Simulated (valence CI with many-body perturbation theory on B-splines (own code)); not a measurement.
**E1 transitions of Rf XC**

Calculated by valence CI with perturbative core correlation (CI+MBPT): five valence electrons over a frozen Dirac-Fock core [Ne], radial functions for each j: 9 s, 9 p, 8 d, 6 f, 3 g, 1 h, with the one-electron correlation potential Σ1 (screened to all orders), the two-electron term Σ2, the three-electron term Σ3, Breit, model QED; selected single and double excitations, second order for the rest (own B-spline code, finite nucleus).

The last digits are not significant, and no measured levels were compared; by estimate large intervals hold to a few tenths of a per cent, small ones and those within an open d or f shell to about a per cent. Among the levels kept, up to 620 cm⁻¹ of a level comes from second order outside the variational space, and about a tenth of that is noise between levels of different J, which matters for small intervals.

Lines 151 to 200 of 225 in falling wavelength, among levels below 25843 × 10³ cm⁻¹, chosen from the strongest by gf and those to the six lowest levels. Wavelengths and rates use the calculated energies. Electric multipoles are in the length gauge, E1 and E2 with the static RPA response of the core. Weak lines are less certain than strong ones. Lines between different terms over intervals too small for the method are left out, as are lines whose strength nearly cancels. The highest levels of a list are the least certain.

Levels are named by their leading jj configuration (3d3/2^4 stands for four electrons in 3d with j = 3/2), which in mixed levels can hold well under half, so a name can repeat and another be missing. Letters in brackets count levels of one name in rising energy.

| λ vac (Å) | Upper | Lower | A (s⁻¹) | log gf | Branch % |
| --- | --- | --- | --- | --- | --- |
| 15.59 | (3s^2 3p1/2 3p3/2 3d5/2) J=3/2 [b] | (3s^2 3p1/2 3p3/2^2) J=5/2 | 2.74e+11 | -1.40 | 11.8 |
| 15.55 | (3s 3p1/2^2 3p3/2 3d5/2) J=7/2 [b] | (3s 3p1/2^2 3p3/2^2) J=5/2 | 8.98e+11 | -0.58 | 4.7 |
| 15.54 | (3s^2 3p1/2 3d3/2 3d5/2) J=3/2 [a] | (3s^2 3p1/2 3p3/2 3d3/2) J=3/2 [a] | 3.21e+11 | -1.33 | 8.3 |
| 15.29 | (3s^2 3p1/2 3d3/2 3d5/2) J=5/2 [a] | (3s 3p1/2^2 3p3/2^2) J=5/2 | 6.89e+10 | -1.84 | 2.1 |
| 15.29 | (3s^2 3p1/2 3p3/2 3d5/2) J=3/2 [b] | (3s^2 3p1/2 3p3/2^2) J=3/2 | 7.89e+08 | -3.96 | 0.0 |
| 15.25 | (3s^2 3p1/2 3d3/2 3d5/2) J=7/2 [a] | (3s 3p1/2^2 3p3/2^2) J=5/2 | 1.07e+11 | -1.52 | 2.5 |
| 15.22 | (3s^2 3p1/2 3p3/2 3d5/2) J=1/2 | (3s^2 3p1/2 3p3/2^2) J=3/2 | 2.55e+11 | -1.75 | 8.6 |
| 15.08 | (3s 3p1/2^2 3p3/2 3d5/2) J=3/2 [b] | (3s 3p1/2^2 3p3/2^2) J=5/2 | 1.01e+11 | -1.86 | 0.8 |
| 12.49 | (3s 3p1/2^2 3d3/2^2) J=3/2 | (3s^2 3p1/2 3p3/2^2) J=1/2 | 1.60e+06 | -6.82 | 0.0 |
| 12.18 | (3s 3p1/2^2 3d3/2^2) J=3/2 | (3s^2 3p1/2 3p3/2^2) J=5/2 | 2.89e+07 | -5.59 | 0.0 |
| 12.00 | (3s 3p1/2^2 3d3/2^2) J=3/2 | (3s^2 3p1/2 3p3/2^2) J=3/2 | 6.14e+05 | -7.28 | 0.0 |
| 11.99 | (3s 3p1/2^2 3d3/2^2) J=5/2 | (3s^2 3p1/2 3p3/2^2) J=5/2 | 2.08e+07 | -5.57 | 0.0 |
| 11.88 | (3s 3p1/2^2 3d3/2^2) J=1/2 | (3s^2 3p1/2 3p3/2^2) J=1/2 | 7.23e+05 | -7.51 | 0.0 |
| 11.81 | (3s 3p1/2^2 3d3/2^2) J=5/2 | (3s^2 3p1/2 3p3/2^2) J=3/2 | 1.19e+08 | -4.83 | 0.0 |
| 11.43 | (3s 3p1/2^2 3d3/2^2) J=1/2 | (3s^2 3p1/2 3p3/2^2) J=3/2 | 7.33e+07 | -5.54 | 0.0 |
| 10.51 | (3s^2 3p1/2 3p3/2^2) J=3/2 | (3s^2 3p1/2^2 3d5/2) J=5/2 | 3.40e+07 | -5.65 | 0.1 |
| 10.37 | (3s^2 3p1/2 3p3/2^2) J=5/2 | (3s^2 3p1/2^2 3d5/2) J=5/2 | 1.11e+09 | -3.97 | 2.7 |
| 7.797 | (3s^2 3p1/2 3p3/2^2) J=3/2 | (3s^2 3p1/2^2 3d3/2) J=3/2 | 2.62e+07 | -6.02 | 0.0 |
| 7.721 | (3s^2 3p1/2 3p3/2^2) J=5/2 | (3s^2 3p1/2^2 3d3/2) J=3/2 | 2.38e+10 | -2.89 | 56.8 |
| 7.603 | (3s^2 3p1/2 3p3/2^2) J=1/2 | (3s^2 3p1/2^2 3d3/2) J=3/2 | 2.30e+09 | -4.40 | 5.8 |
| 6.727 | (3s 3p1/2^2 3p3/2 3d3/2) J=5/2 [a] | (3s^2 3p1/2^2 3d5/2) J=5/2 | 5.19e+08 | -4.68 | 0.2 |
| 6.719 | (3s 3p1/2^2 3p3/2 3d3/2) J=3/2 [a] | (3s^2 3p1/2^2 3d5/2) J=5/2 | 1.01e+09 | -4.56 | 0.1 |
| 6.663 | (3s 3p1/2^2 3p3/2 3d3/2) J=7/2 | (3s^2 3p1/2^2 3d5/2) J=5/2 | 1.43e+11 | -2.12 | 57.0 |
| 6.584 | (3s 3p1/2^2 3p3/2 3d3/2) J=3/2 [b] | (3s^2 3p1/2^2 3d5/2) J=5/2 | 1.58e+10 | -3.39 | 0.2 |
| 6.577 | (3s^2 3p1/2 3d3/2^2) J=5/2 | (3s^2 3p1/2^2 3d5/2) J=5/2 | 1.75e+10 | -3.17 | 0.4 |
| 6.431 | (3s 3p1/2^2 3p3/2 3d3/2) J=5/2 [b] | (3s^2 3p1/2^2 3d5/2) J=5/2 | 1.00e+10 | -3.43 | 0.0 |
| 6.205 | (3s^2 3p1/2 3d3/2^2) J=3/2 | (3s^2 3p1/2^2 3d5/2) J=5/2 | 1.92e+10 | -3.35 | 0.0 |
| 5.502 | (3s 3p1/2^2 3p3/2 3d3/2) J=5/2 [a] | (3s^2 3p1/2^2 3d3/2) J=3/2 | 2.19e+11 | -2.22 | 67.1 |
| 5.496 | (3s 3p1/2^2 3p3/2 3d3/2) J=3/2 [a] | (3s^2 3p1/2^2 3d3/2) J=3/2 | 1.45e+12 | -1.58 | 91.3 |
| 5.492 | (3s 3p1/2^2 3p3/2 3d5/2) J=5/2 | (3s^2 3p1/2^2 3d5/2) J=5/2 | 5.22e+12 | -0.85 | 78.0 |
| 5.490 | (3s 3p1/2^2 3p3/2^2) J=5/2 | (3s^2 3p1/2^2 3p3/2) J=3/2 | 7.27e+12 | -0.71 | 99.0 |
| 5.483 | (3s 3p1/2^2 3p3/2 3d3/2) J=1/2 [a] | (3s^2 3p1/2^2 3d3/2) J=3/2 | 2.30e+11 | -2.68 | 68.3 |
| 5.467 | (3s 3p1/2^2 3p3/2 3d5/2) J=7/2 [a] | (3s^2 3p1/2^2 3d5/2) J=5/2 | 8.15e+11 | -1.53 | 26.8 |
| 5.449 | (3s 3p1/2^2 3p3/2 3d5/2) J=3/2 [a] | (3s^2 3p1/2^2 3d5/2) J=5/2 | 3.69e+12 | -1.18 | 67.5 |
| 5.422 | (3s 3p1/2^2 3p3/2 3d5/2) J=7/2 [b] | (3s^2 3p1/2^2 3d5/2) J=5/2 | 1.77e+13 | -0.20 | 93.5 |
| 5.418 | (3s^2 3p1/2 3p3/2 3d3/2) J=3/2 [a] | (3s^2 3p1/2^2 3p3/2) J=3/2 | 6.21e+12 | -0.96 | 98.4 |
| 5.406 | (3s 3p1/2^2 3p3/2 3d3/2) J=3/2 [b] | (3s^2 3p1/2^2 3d3/2) J=3/2 | 8.60e+12 | -0.82 | 97.6 |
| 5.401 | (3s^2 3p1/2 3d3/2^2) J=5/2 | (3s^2 3p1/2^2 3d3/2) J=3/2 | 4.54e+12 | -0.92 | 97.1 |
| 5.391 | (3s^2 3p1/2 3p3/2 3d3/2) J=5/2 [a] | (3s^2 3p1/2^2 3p3/2) J=3/2 | 1.37e+10 | -3.45 | 22.4 |
| 5.390 | (3s^2 3p1/2 3d3/2 3d5/2) J=5/2 [a] | (3s^2 3p1/2^2 3d5/2) J=5/2 | 5.38e+11 | -1.85 | 16.8 |
| 5.388 | (3s^2 3p1/2 3p3/2 3d3/2) J=1/2 [a] | (3s^2 3p1/2^2 3p3/2) J=3/2 | 7.46e+12 | -1.19 | 99.3 |
| 5.385 | (3s^2 3p1/2 3d3/2 3d5/2) J=7/2 [a] | (3s^2 3p1/2^2 3d5/2) J=5/2 | 2.20e+12 | -1.12 | 50.7 |
| 5.369 | (3s^2 3p1/2 3p3/2 3d3/2) J=1/2 [b] | (3s^2 3p1/2^2 3p3/2) J=3/2 | 2.24e+12 | -1.71 | 95.4 |
| 5.364 | (3s^2 3p1/2 3p3/2 3d3/2) J=3/2 [b] | (3s^2 3p1/2^2 3p3/2) J=3/2 | 8.35e+12 | -0.84 | 98.7 |
| 5.363 | (3s 3p1/2^2 3p3/2 3d5/2) J=3/2 [b] | (3s^2 3p1/2^2 3d5/2) J=5/2 | 1.03e+13 | -0.75 | 82.6 |
| 5.358 | (3s 3p1/2^2 3p3/2 3d3/2) J=1/2 [b] | (3s^2 3p1/2^2 3d3/2) J=3/2 | 2.23e+13 | -0.72 | 99.1 |
| 5.357 | (3s^2 3p1/2 3d3/2 3d5/2) J=5/2 [b] | (3s^2 3p1/2^2 3d5/2) J=5/2 | 4.98e+12 | -0.89 | 64.9 |
| 5.351 | (3s^2 3p1/2 3d3/2 3d5/2) J=3/2 [a] | (3s^2 3p1/2^2 3d5/2) J=5/2 | 1.35e+12 | -1.63 | 35.1 |
| 5.302 | (3s 3p1/2^2 3p3/2 3d3/2) J=5/2 [b] | (3s^2 3p1/2^2 3d3/2) J=3/2 | 8.81e+13 | 0.35 | 99.9 |
| 5.232 | (3s^2 3p1/2 3p3/2 3d3/2) J=5/2 [b] | (3s^2 3p1/2^2 3p3/2) J=3/2 | 7.72e+13 | 0.28 | 100.0 |

Q: How does gf follow from A for the line at 7.721 Å?

A: gf = 1.4992 × (2J+1)_upper × A / σ², with σ = 12951719 cm⁻¹ and 2J+1 = 6: gf = 0.00128.

Run time: the calculation behind this needed 2.8 min of wall time on one thread of AMD EPYC 9R14 (Zen 4). The host was shared with other jobs, which can slow a run.
